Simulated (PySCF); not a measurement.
C₇H₁₁Pt, charge +1, singlet, geometry from GFN2-xTB (such geometries of metal compounds can be far from the true shape) (the multiplicity is a formal guess) (core potentials on Pt); PySCF with DF-R2SCAN/def2-SVP.

Input for PySCF:
```python
from pyscf import gto, scf, dft

mol = gto.M(
    atom='''
Pt    0.18897806    0.28858769    0.06648995
C    -0.09229954   -2.02693732    0.24863495
C    -0.34393704   -1.36712633   -1.03817772
C    -1.66776499   -0.74282498   -0.93263288
C    -2.07078205   -0.85302891    0.37373166
C    -1.09345188   -1.64866563    1.10667876
H     0.71721334   -2.71085495    0.44497825
H     0.14741562   -1.62608820   -1.97368318
H    -2.21923815   -0.31707313   -1.75486836
H    -2.99762258   -0.49683987    0.79173137
H    -1.20868110   -1.95420321    2.13336588
C     2.14858202    0.51393069    0.50083854
H     2.51138901   -0.42968522    0.91353793
H     2.14624269    1.28583831    1.28563800
H     2.80267380    0.83013717   -0.30928058
C     0.24439063    2.07033370   -0.87778736
H    -0.12422779    2.72831107   -0.07187247
H    -0.47061185    2.07416041   -1.70256880
H     1.20673547    2.43236986   -1.23090979
''',
    basis='def2-svp',
    ecp={'Pt': 'def2-svp'},
    charge=1,
    verbose=4,
)

mf = dft.RKS(mol)
mf.xc = 'r2scan'
mf.init_guess = 'atom'
mf = mf.density_fit(auxbasis='def2-universal-jkfit')
mf.kernel()
```

It wrote (shortened):

```
PySCF version 2.14.0

[INPUT] verbose = 4
[INPUT] num. atoms = 19
[INPUT] num. electrons = 70
[INPUT] charge = 1
[INPUT] spin (= nelec alpha-beta = 2S) = 0
[INPUT] symmetry False subgroup None
[INPUT] Mole.unit = angstrom
[INPUT] Symbol           X                Y                Z      unit          X                Y                Z       unit  Magmom
[INPUT]  1 Pt     0.188978060000   0.288587690000   0.066489950000 AA    0.357116776952   0.545351697021   0.125647795536 Bohr   0.0
[INPUT]  2 C     -0.092299540000  -2.026937320000   0.248634950000 AA   -0.174420852023  -3.830356406460   0.469851960495 Bohr   0.0
[INPUT]  3 C     -0.343937040000  -1.367126330000  -1.038177720000 AA   -0.649946809694  -2.583494341382  -1.961871559425 Bohr   0.0
[INPUT]  4 C     -1.667764990000  -0.742824980000  -0.932632880000 AA   -3.151619071238  -1.403735770686  -1.762420717964 Bohr   0.0
[INPUT]  5 C     -2.070782050000  -0.853028910000   0.373731660000 AA   -3.913210938165  -1.611991016236   0.706250481479 Bohr   0.0
[INPUT]  6 C     -1.093451880000  -1.648665630000   1.106678760000 AA   -2.066324583591  -3.115526511684   2.091319764273 Bohr   0.0
[INPUT]  7 H      0.717213340000  -2.710854950000   0.444978250000 AA    1.355336785485  -5.122773418922   0.840887023888 Bohr   0.0
[INPUT]  8 H      0.147415620000  -1.626088200000  -1.973683180000 AA    0.278575148283  -3.072861352387  -3.729720666861 Bohr   0.0
[INPUT]  9 H     -2.219238150000  -0.317073130000  -1.754868360000 AA   -4.193752308686  -0.599181377159  -3.316220585065 Bohr   0.0
[INPUT] 10 H     -2.997622580000  -0.496839870000   0.791731370000 AA   -5.664685701012  -0.938891282065   1.496155453527 Bohr   0.0
[INPUT] 11 H     -1.208681100000  -1.954203210000   2.133365880000 AA   -2.284076250938  -3.692908858646   4.031477236692 Bohr   0.0
[INPUT] 12 C      2.148582020000   0.513930690000   0.500838540000 AA    4.060231573965   0.971188251109   0.946447673227 Bohr   0.0
[INPUT] 13 H      2.511389010000  -0.429685220000   0.913537930000 AA    4.745837421143  -0.811987385573   1.726336492102 Bohr   0.0
[INPUT] 14 H      2.146242690000   1.285838310000   1.285638000000 AA    4.055810880950   2.429882246374   2.429503715334 Bohr   0.0
[INPUT] 15 H      2.802673800000   0.830137170000  -0.309280580000 AA    5.296285898494   1.568731897122  -0.584455591847 Bohr   0.0
[INPUT] 16 C      0.244390630000   2.070333700000  -0.877787360000 AA    0.461831358110   3.912363679457  -1.658777706005 Bohr   0.0
[INPUT] 17 H     -0.124227790000   2.728311070000  -0.071872470000 AA   -0.234756500160   5.155760704919  -0.135819284196 Bohr   0.0
[INPUT] 18 H     -0.470611850000   2.074160410000  -1.702568800000 AA   -0.889327507475   3.919595113316  -3.217388740229 Bohr   0.0
[INPUT] 19 H      1.206735470000   2.432369860000  -1.230909790000 AA    2.280399543098   4.596512869047  -2.326082387146 Bohr   0.0

nuclear repulsion = 479.240559881732
number of shells = 87
number of NR pGTOs = 302
number of NR cGTOs = 185
basis = def2-svp
ecp = {'Pt': 'def2-svp'}

******** <class 'pyscf.df.df_jk.DFRKS'> ********
method = DFRKS
initial guess = atom
damping factor = 0
level_shift factor = 0
DIIS = <class 'pyscf.scf.diis.CDIIS'>
diis_start_cycle = 1
diis_space = 8
diis_damp = 0
SCF conv_tol = 1e-09
SCF conv_tol_grad = None
SCF max_cycles = 50
direct_scf = False
XC library pyscf.dft.libxc version 7.1.2
    S. Lehtola, C. Steigemann, M. J. T. Oliveira, and M. A. L. Marques,  SoftwareX 7, 1–5 (2018)
XC functionals = r2scan
    J. W. Furness, A. D. Kaplan, J. Ning, J. P. Perdew, and J. Sun,  J. Phys. Chem. Lett. 11, 8208–8215 (2020)
    J. W. Furness, A. D. Kaplan, J. Ning, J. P. Perdew, and J. Sun,  J. Phys. Chem. Lett. 11, 9248–9248 (2020)
    J. W. Furness, A. D. Kaplan, J. Ning, J. P. Perdew, and J. Sun,  J. Phys. Chem. Lett. 11, 8208–8215 (2020)
    J. W. Furness, A. D. Kaplan, J. Ning, J. P. Perdew, and J. Sun,  J. Phys. Chem. Lett. 11, 9248–9248 (2020)
radial grids:
    Treutler-Ahlrichs [JCP 102, 346 (1995); DOI:10.1063/1.469408] (M4) radial grids

becke partition: Becke, JCP 88, 2547 (1988); DOI:10.1063/1.454033
pruning grids: <function nwchem_prune>
grids dens level: 3
symmetrized grids: False
atomic radii adjust function: <function treutler_atomic_radii_adjust>
small_rho_cutoff = 0
Set gradient conv threshold to 3.16228e-05
Initial guess from superposition of atomic densities.
Spherically averaged atomic HF for {'C', 'H', 'Pt'}

******** <class 'pyscf.scf.atom_hf.AtomSphAverageRHF'> ********
method = AtomSphAverageRHF
initial guess = minao
damping factor = 0
level_shift factor = 0
DIIS = <class 'pyscf.scf.diis.CDIIS'>
diis_start_cycle = 1
diis_space = 8
diis_damp = 0
SCF conv_tol = 1e-09
SCF conv_tol_grad = None
SCF max_cycles = 50
direct_scf = True
direct_scf_tol = 1e-13
atom = Pt
Set gradient conv threshold to 3.16228e-05
Initial guess from minao.
init E= -106.607320255746
cycle= 1 E= -118.134120080964  delta_E= -11.5  |g|=    0  |ddm|= 7.95
cycle= 2 E= -118.244538480371  delta_E= -0.11  |g|=    0  |ddm|= 1.68
cycle= 3 E= -118.356767761234  delta_E= -0.112  |g|=    0  |ddm|= 0.698
cycle= 4 E= -118.357042266593  delta_E= -0.000275  |g|=    0  |ddm|= 0.0384
cycle= 5 E= -118.357045379333  delta_E= -3.11e-06  |g|=    0  |ddm|= 0.00463
cycle= 6 E= -118.357045381192  delta_E= -1.86e-09  |g|=    0  |ddm|= 9.57e-05
cycle= 7 E= -118.3570453812  delta_E= -8.06e-12  |g|=    0  |ddm|= 9.56e-06
Extra cycle  E= -118.3570453812  delta_E= 7.11e-14  |g|=    0  |ddm|= 3.24e-07
Atomic HF for atom  Pt  converged. SCF energy = -118.3570453812

******** <class 'pyscf.scf.atom_hf.AtomSphAverageRHF'> ********
method = AtomSphAverageRHF
initial guess = minao
damping factor = 0
level_shift factor = 0
DIIS = <class 'pyscf.scf.diis.CDIIS'>
diis_start_cycle = 1
diis_space = 8
diis_damp = 0
SCF conv_tol = 1e-09
SCF conv_tol_grad = None
SCF max_cycles = 50
direct_scf = True
direct_scf_tol = 1e-13
atom = C
Set gradient conv threshold to 3.16228e-05
Initial guess from minao.
init E= -37.2333149440104
cycle= 1 E= -37.2800860473189  delta_E= -0.0468  |g|=    0  |ddm|= 0.442
cycle= 2 E= -37.2840519877499  delta_E= -0.00397  |g|=    0  |ddm|= 0.177
cycle= 3 E= -37.2844600537634  delta_E= -0.000408  |g|=    0  |ddm|= 0.0341
cycle= 4 E= -37.2844632102069  delta_E= -3.16e-06  |g|=    0  |ddm|= 0.00702
cycle= 5 E= -37.2844632104837  delta_E= -2.77e-10  |g|=    0  |ddm|= 4.49e-05
Extra cycle  E= -37.284463210485  delta_E= -1.39e-12  |g|=    0  |ddm|= 4.1e-06
Atomic HF for atom  C  converged. SCF energy = -37.284463210485

******** 1 electron system ********
Atomic HF for atom  H  converged. SCF energy = -0.499278405714347

tot grids = 231024
init E= -393.813568131729
  HOMO = -0.191577303560914  LUMO = -0.156397012708952  gap/eV = 0.95730
cycle= 1 E= -387.853610882887  delta_E= 5.96  |g|= 4.14  |ddm|= 6.38
  HOMO = -0.302832936341616  LUMO = -0.289462703153724  gap/eV = 0.36382
cycle= 2 E= -365.938513484024  delta_E= 21.9  |g|= 8.88  |ddm|= 24.7
  HOMO = -0.344240609725671  LUMO = -0.337770610846204  gap/eV = 0.17606
cycle= 3 E= -388.093553608897  delta_E= -22.2  |g|= 3.32  |ddm|= 21.8
  HOMO = -0.26618552496465  LUMO = -0.232887714146342  gap/eV = 0.90608
cycle= 4 E= -389.331251989731  delta_E= -1.24  |g|= 3.04  |ddm|= 7.68
  HOMO = -0.36652966756474  LUMO = -0.281383266322688  gap/eV = 2.31695
cycle= 5 E= -391.917523739129  delta_E= -2.59  |g|= 0.888  |ddm|= 4.22
  HOMO = -0.430279568513068  LUMO = -0.350140247036231  gap/eV = 2.18070
cycle= 6 E= -392.085048990363  delta_E= -0.168  |g|= 0.282  |ddm|= 1.04
  HOMO = -0.396063741483009  LUMO = -0.316133009810516  gap/eV = 2.17503
cycle= 7 E= -392.09862939526  delta_E= -0.0136  |g|= 0.178  |ddm|= 0.415
  HOMO = -0.407315860212183  LUMO = -0.328691307840016  gap/eV = 2.13948
cycle= 8 E= -392.105854096509  delta_E= -0.00722  |g|= 0.0522  |ddm|= 0.258
  HOMO = -0.408552185095783  LUMO = -0.330012610146255  gap/eV = 2.13717
cycle= 9 E= -392.10644001003  delta_E= -0.000586  |g|= 0.0332  |ddm|= 0.0948
  HOMO = -0.408412093197841  LUMO = -0.329653088877327  gap/eV = 2.14314
cycle= 10 E= -392.106731089194  delta_E= -0.000291  |g|= 0.004  |ddm|= 0.0478
  HOMO = -0.408531045854781  LUMO = -0.32976371576043  gap/eV = 2.14337
cycle= 11 E= -392.106734462421  delta_E= -3.37e-06  |g|= 0.0016  |ddm|= 0.00833
  HOMO = -0.408457720844106  LUMO = -0.329722522537084  gap/eV = 2.14249
cycle= 12 E= -392.10673505473  delta_E= -5.92e-07  |g|= 0.000735  |ddm|= 0.00278
  HOMO = -0.408461083037752  LUMO = -0.329714717988734  gap/eV = 2.14280
cycle= 13 E= -392.106735188583  delta_E= -1.34e-07  |g|= 0.000178  |ddm|= 0.00112
  HOMO = -0.408465485592258  LUMO = -0.329717847766911  gap/eV = 2.14283
cycle= 14 E= -392.106735195891  delta_E= -7.31e-09  |g|= 7.23e-05  |ddm|= 0.0003
  HOMO = -0.408466273071205  LUMO = -0.329719250919162  gap/eV = 2.14282
cycle= 15 E= -392.106735196894  delta_E= -1e-09  |g|= 2.97e-05  |ddm|= 0.000118
  HOMO = -0.40846550844701  LUMO = -0.329718598013248  gap/eV = 2.14281
cycle= 16 E= -392.106735197103  delta_E= -2.09e-10  |g|= 7.09e-06  |ddm|= 3.63e-05
  HOMO = -0.408466669295322  LUMO = -0.329719369950148  gap/eV = 2.14282
Extra cycle  E= -392.106735197039  delta_E= 6.41e-11  |g|= 1.65e-05  |ddm|= 2.81e-05
converged SCF energy = -392.106735197039
```
